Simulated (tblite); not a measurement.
C5H4OS.
Atom-mapped SMILES: `[S:1]=[CH:2][c:3]1[cH:4][cH:5][cH:6][o:7]1` (hydrogens: H8 on C2; H9 on C4; H10 on C5; H11 on C6)

Cartesian coordinates in Å at the GFN2-xTB level; atoms count from 1:
```xyz
11
C5H4OS angstrom
S      2.925    1.134    0.537
C      2.010   -0.122    0.042
C      0.596   -0.101   -0.013
C     -0.317    0.892    0.307
C     -1.587    0.354    0.056
C     -1.373   -0.921   -0.396
O     -0.073   -1.204   -0.442
H      2.487   -1.046   -0.272
H     -0.074    1.869    0.671
H     -2.533    0.836    0.189
H     -2.056   -1.689   -0.705
```

All values are computed: GFN2-xTB (tblite) harmonic vibrations without scaling, gas phase. The method is semi-empirical: single wavenumbers can be off by several per cent or more. One conformer, not necessarily the lowest.

Harmonic wavenumbers (cm⁻¹): 118.3, 155.8, 254.5, 392.4, 579.2, 616.9, 686.3, 779.5, 797.3, 829.3, 855.3, 855.5, 939.7, 1035.3, 1060.8, 1113.6, 1125.1, 1185.1, 1224.9, 1339.7, 1387.4, 1436.4, 1532.3, 2991.5, 3161.8, 3189.1, 3198.5.

A = 7721, B = 1336, C = 1139 MHz; mass 111.998 u (most abundant isotopes); point group Cs, symmetry number 1.

Q: Zero-point energy?

A: ½Σν̃ = 16421 cm⁻¹ = 46.95 kcal/mol.

Q: What is S at 298.15 K and 1 bar for an ideal gas of classical rigid rotors and harmonic oscillators?

A: Translation 40.08, rotation 27.71, vibration 11.14: S = 78.9 cal/(mol K).

Q: And Cp and H(298.15 K) − H(0)?

A: Cp = 23.46 cal/(mol K), of which vibrations give 15.51 (their classical limit is 27 R = 53.7); H(298.15 K) − H(0) = 4.35 kcal/mol without the zero-point energy, 1.98 from vibrations.

Q: Which modes carry the vibrational entropy at 298.15 K?

A: 118.3 cm⁻¹: 3.13; 155.8 cm⁻¹: 2.60; 254.5 cm⁻¹: 1.70; 392.4 cm⁻¹: 0.99; 579.2 cm⁻¹: 0.49; 616.9 cm⁻¹: 0.42 cal/(mol K); the other 21 give 1.81 together.

Q: What must be added to the electronic energy to get the Gibbs energy at 298.15 K and 1 bar?

A: ZPE + [H(298.15 K) − H(0)] − T·S = 46.95 + 4.35 − 23.53 = 27.77 kcal/mol.

Hindered rotation and anharmonicity are outside this model. Other conformers, if any are populated, would add a mixing term that is left out.

Time: 0.28 s wall. Hardware: one thread of an Arm Neoverse V1, shared host with 32 logical CPUs at a one-minute load of 24. This covers the Hessian and the dipole derivatives.
